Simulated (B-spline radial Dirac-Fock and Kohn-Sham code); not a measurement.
Calculated with a radial atomic solver, using relaxed Dirac-Fock hole states (ΔSCF) with Breit and QED corrections and a finite nucleus. Free atoms and ions in their tabulated ground configurations, energies from the vacuum level.

Problem. Order these levels by binding energy, lowest first.
A. In⁴⁺ 3s
B. Md⁵⁺ 4d3/2
C. La 3p3/2
D. Cs⁴⁺ 3p1/2
E. Zn⁵⁺ 2s
F. Co⁶⁺ 2s

Solution. A (889.6 eV), F (1074.1 eV), D (1122.1 eV), C (1140.5 eV), B (1189.5 eV), E (1312.7 eV).
